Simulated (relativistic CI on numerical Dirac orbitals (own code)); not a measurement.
## Slater and spin-orbit integrals, Lr¹⁰⁺

Method of calculation: Dirac-Coulomb-Breit CI, separate exchange-only KLI orbitals for each configuration, model QED, unscaled Slater integrals (own radial code, finite nucleus).

Slater integrals F^k, G^k are unscaled and averaged over j, outside the closed core [Xe] 4f14 5d10 6p6; ζ comes from projecting the Hamiltonian with its Breit term on Σ l·s of the shell.

- 5f⁷6s²: F^2(5f,5f) = 121650, F^4(5f,5f) = 81388, F^6(5f,5f) = 60558, ζ(5f) = 7602 cm⁻¹; <r>(5f) = 0.8367, <r^2>(5f) = 0.8072 (bohr units).
- 5f⁹: F^2(5f,5f) = 120010, F^4(5f,5f) = 80179, F^6(5f,5f) = 59607, ζ(5f) = 7352.8 cm⁻¹; <r>(5f) = 0.8475, <r^2>(5f) = 0.8293 (bohr units).
- 5f⁸6s: F^2(5f,5f) = 120830, F^4(5f,5f) = 80785, F^6(5f,5f) = 60084, ζ(5f) = 7476.1, G^3(5f,6s) = 54572 cm⁻¹; <r>(5f) = 0.8421, <r^2>(5f) = 0.8181, <r>(6s) = 1.078, <r^2>(6s) = 1.289 (bohr units).

Averages of the first 6 configurations, taken without configuration mixing, which lowers the lowest level and can move excited configurations by several eV; other configurations of the list can lie among them:

```tsv
Configuration	Parity	States	Average energy above the lowest level (eV)
5f⁷6s²	odd	3432	16.7
5f⁹	odd	2002	125.0
5f⁸6s	even	6006	70.0
5f⁶6s²7s	even	6006	92.6
5f⁵6s²7s²	odd	2002	176.4
5f⁷7s²	odd	3432	276.9
```

The calculation behind this took 2.1 s of wall time on one thread (processor not recorded).
